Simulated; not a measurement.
Neutral livermorium, 116 electrons, occupied as [Rn] 5f14 6d10 7s2 7p4 (a chosen configuration; the ground configuration is not known).

All-electron calculation, non-relativistic Kohn-Sham, r2SCAN, spin-polarised, spherical densities, point nucleus; open shells are filled with parallel spins first (spin-orbit coupling, left out, can overturn this in heavy ions); meta-GGA in the generalised Kohn-Sham scheme; relativity is left out, which matters for an element this heavy. Program: a radial shooting solver on a logarithmic mesh with Libxc functionals.

Energy parts (eV):
part                       energy
total                 -1210715.34
kinetic                1210526.73
electron-nucleus      -2866089.78
Hartree                 462120.79
exchange-correlation    -17273.09

Orbitals (lengths in bohr, moments of r in powers of bohr; r(max) is where P^2 peaks):
orbital  occ.  eigenvalue (eV)   <1/r>       <r^4>    r(max)
1s up       1        -162694.1   115.4   1.288e-07  0.008650
1s down     1        -162694.1   115.4   1.288e-07  0.008650
2s up       1        -29639.69   27.65  0.00001943   0.04650
2s down     1        -29639.69   27.65  0.00001943   0.04650
2p up       3        -28882.07   27.69  0.00001190   0.03591
2p down     3        -28882.05   27.69  0.00001190   0.03591
3s up       1        -8112.862   11.12   0.0005821    0.1239
3s down     1        -8112.859   11.12   0.0005821    0.1239
3p up       3        -7724.187   11.09   0.0004940    0.1156
3p down     3        -7724.176   11.09   0.0004940    0.1156
3d up       5        -6997.997   11.06   0.0003013   0.08935
3d down     5        -6997.985   11.06   0.0003013   0.08935
4s up       1        -2357.120   5.277    0.009526    0.2623
4s down     1        -2357.107   5.277    0.009525    0.2623
4p up       3        -2163.078   5.209    0.009368    0.2576
4p down     3        -2163.061   5.209    0.009368    0.2576
4d up       5        -1798.304   5.084    0.008730    0.2436
4d down     5        -1798.287   5.085    0.008730    0.2436
4f up       7        -1284.814   4.912    0.006801    0.1989
4f down     7        -1284.797   4.912    0.006801    0.1989
5s up       1        -614.8770   2.628      0.1290    0.5092
5s down     1        -614.8381   2.628      0.1290    0.5092
5p up       3        -527.4658   2.549      0.1426    0.5156
5p down     3        -527.4250   2.549      0.1426    0.5156
5d up       5        -367.7278   2.384      0.1793    0.5283
5d down     5        -367.6824   2.384      0.1792    0.5283
5f up       7        -160.2448   2.085      0.3023    0.5508
5f down     7        -160.1862   2.085      0.3022    0.5508
6s up       1        -116.7418   1.231       2.205     1.003
6s down     1        -116.6500   1.230       2.206     1.004
6p up       3         -85.6769   1.145       2.950     1.055
6p down     3         -85.6035   1.145       2.939     1.055
6d up       5         -34.6625  0.9451       6.915     1.200
6d down     5         -34.5202  0.9483       6.677     1.199
7s up       1         -12.7448  0.4782       87.45     2.295
7s down     1         -11.3124  0.4817       88.86     2.280
7p up       3          -6.2130  0.3990       186.1     2.655
7p down     1          -4.8165  0.3936       214.4     2.657

The highest occupied level is 7p down at -4.816 eV. The density falls to 0.001 e/bohr^3 at r = 5.05 bohr. The electron density at the nucleus is 1.135e+06 e/bohr^3.

Run on one thread of a shared host, so times are rough (Arm Neoverse V2): 0.26 s of CPU time, 0.26 s wall, 10 iterations on 2728 mesh points.
